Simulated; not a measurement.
Reactions of CH₇BGe (`[BH2][GeH2][CH3]`).

Computed with an electronic-structure code on PBE0-D4/def2-TZVP structures; ΔE is electronic, products minus reactants. CCSD(T)/CBS is the MP2 limit (def2-TZVPP, def2-QZVPP) plus CCSD(T) − MP2 in def2-TZVPP, frozen cores. This one scheme is used for every species. For Br, Ge outer-core shells are correlated without core-valence functions, which leaves a few kJ/mol of doubt a bond. Scalar relativity is left out up to krypton. One conformer a species, not always the lowest.

**Question.** Order these by ΔE at CCSD(T)/CBS, lowest first. (An estimate is asked.)
A. `[BH2][GeH2][CH3]` + `NB(O[SiH3])O[SiH3]` → `[BH2][GeH]([CH3])[NH2]` + `[SiH3]OBO[SiH3]`
B. `[BH2][GeH2][CH3]` + `B[SiH2]F` → `B[SiH](B)F` + `[CH3][GeH3]`
C. `[BH2][GeH2][CH3]` + HBr → `[BH2][GeH2][Br]` + CH₄
D. `[BH2][GeH2][CH3]` + CH₃OH → `[BH2][GeH2][O]C` + CH₄
E. `[BH2][GeH2][CH3]` + `C[O][GeH3]` → `[BH2][GeH2][O]C` + `[CH3][GeH3]`

**Answer.** C (-103.4 kJ/mol), D (-43.9 kJ/mol), E (-5.2 kJ/mol), B (+5.3 kJ/mol), A (+91.4 kJ/mol).

Largest T1 diagnostic: 0.013, for `B[SiH](B)F`.

Wall-clock times of runs on species here: PBE0-D4/def2-TZVP vibrational analysis (11 runs), 1.7 s to 7 min each. They ran on 2 to 4 threads of various AMD EPYC, Arm Neoverse and Intel Xeon processors (where recorded). Some shared hosts; development build.
